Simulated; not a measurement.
## Molecular dynamics of BClFH2N

Input:

```yaml
crystal:
  periodic: [false, false, false]
  atoms:
    - { symbol: B, position_ang: [-0.018349, 0.010983, 0.069465] }
    - { symbol: "N", position_ang: [-0.014731, -0.001478, 1.473123] }
    - { symbol: H, position_ang: [-0.864518, -0.08372, 2.027162] }
    - { symbol: H, position_ang: [0.846939, 0.072386, 2.01346] }
    - { symbol: F, position_ang: [1.131068, 0.121901, -0.62076] }
    - { symbol: Cl, position_ang: [-1.54811, -0.120072, -0.842451] }
basis:
  gaussian: { orbitals: def2-SVP }
hamiltonian:
  xc: revpbe
  dispersion: d4
md:
  timestep: 0.5
  n_steps: 250
  ensemble: nve
  temperature: 300.0
  initial_velocities: maxwell_boltzmann
  seed: 741814
```

Run as:

```bash
$ dft run input.yaml --threads 1 --pin off --max-ram 2048MiB --backend cpu --events-out ev --progress --plain --runs-dir out
```

It starts from a relaxed structure.

Output, in part (step lines, the closing report, with atoms numbered from 0):

```
md step     0: t =     0.00 fs  T =   300.0 K  F+E_penalty+E_count = -17431.28584481 eV  E_kin = 0.155112 eV  conserved = -17431.13073281 eV  (26 SCF iters)
[... lines left out ...]
Total energy: -17431.21301611 eV, -640.5852630416 hartree
Atom 0 at    -0.006542     0.021715     0.041301 Å, force    -0.006005    -0.175415     0.433949 eV/Å
Atom 1 at    -0.048725    -0.029236     1.449978 Å, force     2.405185     0.346013    -0.912781 eV/Å
Atom 2 at    -0.899156     0.009660     1.938359 Å, force    -1.520302     0.033485     1.031484 eV/Å
Atom 3 at     0.805638     0.207084     1.984666 Å, force    -0.586131    -0.239303    -0.142044 eV/Å
Atom 4 at     1.163053     0.126311    -0.618737 Å, force    -0.235749     0.023538    -0.024931 eV/Å
Atom 5 at    -1.553261    -0.121226    -0.822458 Å, force    -0.056999     0.011682    -0.385677 eV/Å
Dipole moment:     0.028530     0.083552     0.558791 e Å
```

The steps, from the saved trajectory:

| time (fs) | T (K) | potential energy less start (eV) | conserved less start (meV/atom) |
| --- | --- | --- | --- |
| 0 | 300 | 0.000 | 0.00 |
| 4 | 250 | 0.026 | 0.06 |
| 8 | 156 | 0.076 | 0.24 |
| 12 | 84 | 0.114 | 0.36 |
| 16 | 28 | 0.143 | 0.42 |
| 20 | 52 | 0.130 | 0.34 |
| 24 | 120 | 0.094 | 0.20 |
| 28 | 202 | 0.051 | 0.04 |
| 32 | 240 | 0.031 | 0.01 |
| 36 | 207 | 0.049 | 0.13 |
| 40 | 162 | 0.073 | 0.26 |
| 44 | 114 | 0.099 | 0.38 |
| 48 | 87 | 0.113 | 0.40 |
| 52 | 115 | 0.098 | 0.32 |
| 56 | 178 | 0.064 | 0.13 |
| 60 | 200 | 0.052 | 0.03 |
| 64 | 192 | 0.056 | 0.08 |
| 68 | 164 | 0.071 | 0.16 |
| 72 | 120 | 0.095 | 0.27 |
| 76 | 96 | 0.108 | 0.40 |
| 80 | 101 | 0.105 | 0.40 |
| 84 | 145 | 0.082 | 0.25 |
| 88 | 177 | 0.064 | 0.12 |
| 92 | 178 | 0.064 | 0.10 |
| 96 | 189 | 0.058 | 0.06 |
| 100 | 155 | 0.076 | 0.15 |
| 104 | 103 | 0.104 | 0.34 |
| 108 | 107 | 0.102 | 0.40 |
| 112 | 122 | 0.094 | 0.34 |
| 116 | 173 | 0.067 | 0.23 |
| 120 | 213 | 0.046 | 0.15 |
| 124 | 236 | 0.033 | 0.00 |

All steps were run. The conserved energy stayed within 0.44 meV per atom of its start (net change 0.17 meV per atom), so the integration is sound. Over the second half the temperature averaged 0.52 of the 300 K drawn at the start: a run that starts near a minimum puts about half its kinetic energy into the potential. A run of 0.12 ps of so small a system gives no equilibrium averages.

The same pairs are bonded in the first frame and the last. Pairs count as bonded within 1.25 times the sum of covalent radii (0.12 Å more for H–H).

Last frame:

```xyz
6
Properties=species:S:1:pos:R:3
B -0.006 0.022 0.041
N -0.049 -0.029 1.450
H -0.899 0.010 1.938
H 0.806 0.207 1.985
F 1.163 0.126 -0.619
Cl -1.553 -0.121 -0.823
```

Time of the run: 5.6 min on 1 thread of AMD EPYC 7R43 64-Core Processor (Zen 3), on a shared host, peak memory 0.13 GiB.
